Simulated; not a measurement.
`N#[C][Ge]([F])([F])[Cl]` and `[F][GeH]([F])[Cl]` differ in one atom or group.

PBE0-D4/def2-TZVP geometries, multiplicity 1.

Scalar relativity is left out up to krypton.

```
                             property  `N#[C][Ge]([F])([F])[Cl]`
 HOMO–LUMO gap (PBE0/def2-TZVPP) / eV                       9.01
  HOMO energy (B3LYP/def2-TZVPP) / eV                     -10.36
   LUMO energy (PBE0/def2-TZVPP) / eV                      -1.65
  HOMO–LUMO gap (PBE/def2-TZVPP) / eV                       6.47
   HOMO energy (PBE0/def2-TZVPP) / eV                     -10.66
LUMO energy (ωB97M-V/def2-TZVPP) / eV                       0.53
```

Give the same properties after the change, and the shifts. (An estimate is asked.)

The program gave:
| property | `[F][GeH]([F])[Cl]` | shift |
| --- | --- | --- |
| HOMO–LUMO gap (PBE0/def2-TZVPP) / eV | 9.22 | 0.21 |
| HOMO energy (B3LYP/def2-TZVPP) / eV | -9.71 | 0.65 |
| LUMO energy (PBE0/def2-TZVPP) / eV | -0.78 | 0.87 |
| HOMO–LUMO gap (PBE/def2-TZVPP) / eV | 6.67 | 0.20 |
| HOMO energy (PBE0/def2-TZVPP) / eV | -10.00 | 0.66 |
| LUMO energy (ωB97M-V/def2-TZVPP) / eV | 1.30 | 0.77 |

With PBE0 the HOMO rises by 0.66 eV and the LUMO rises by 0.87 eV, so the gap widens by about 0.21 eV. PBE moves the HOMO by 0.63 eV and ωB97M-V by 0.68 eV. The zero-point energy changes by -1.0 kJ/mol with -3 modes.

B3LYP here is the variant with VWN-RPA as its local correlation; programs differ in this.

Positive LUMOs are unbound, so they and the gaps depend on the basis.

Wall times of runs on species here (5 to 6 atoms): PBE0-D4/def2-TZVPP single point (2 runs), 1.5 to 2.9 s each; B97M-V/def2-TZVPP single point (2 runs), 2.5 to 7 s each; wB97M-V/def2-TZVPP single point (2 runs), 4.6 to 11 s each; PBE0-D4/def2-TZVP relaxation (2 runs), 12 to 24 s each; PBE0-D4/def2-TZVP vibrational analysis (2 runs), 49 to 58 s each. They ran on 2 to 4 threads of Intel Xeon 6975P-C (where recorded). Some hosts were shared, so the times are rough. The program was a development build.
